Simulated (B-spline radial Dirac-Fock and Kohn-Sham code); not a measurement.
## The free californium atom: differential elastic cross section for electrons at 17.5 keV

These are calculated numbers from an atomic code on a B-spline grid; the model is relativistic (Dirac) partial waves in the static field of the Dirac-Fock atom with Furness-McCarthy exchange, without polarisation or absorption potentials.

```tsv
θ (°)	dσ/dΩ (a₀²/sr)	Sherman function
5	18.4	0.000
10	2.35	0.001
15	0.708	0.005
20	0.294	0.008
25	0.153	0.002
30	0.0916	-0.013
35	0.0598	-0.034
40	0.0414	-0.049
45	0.0299	-0.049
50	0.0223	-0.030
55	0.0171	0.010
60	0.0132	0.067
65	0.0104	0.133
70	0.00822	0.199
75	0.00658	0.251
80	0.00534	0.277
85	0.00442	0.261
90	0.00376	0.196
95	0.00333	0.082
100	0.00310	-0.064
105	0.00304	-0.212
110	0.00312	-0.333
115	0.00332	-0.411
120	0.00362	-0.447
125	0.00398	-0.449
130	0.00440	-0.428
135	0.00484	-0.393
140	0.00528	-0.350
145	0.00572	-0.304
150	0.00613	-0.258
155	0.00650	-0.212
160	0.00681	-0.168
165	0.00707	-0.124
170	0.00725	-0.082
175	0.00737	-0.041
```

The total elastic cross section is 2.98 a₀², the first transport cross section 0.0967 a₀² and the second, weighted with (3/2) sin²θ, 0.159 a₀². The mean deflection is ⟨1 − cos θ⟩ = 0.0325, and 0.90 % of the collisions scatter beyond 90°.

On this grid of angles the cross section has a minimum near 105°.

Phase shifts modulo π (rad) for κ = −1 to −5: 1.069, -0.790, 1.152, 0.293, -0.329.
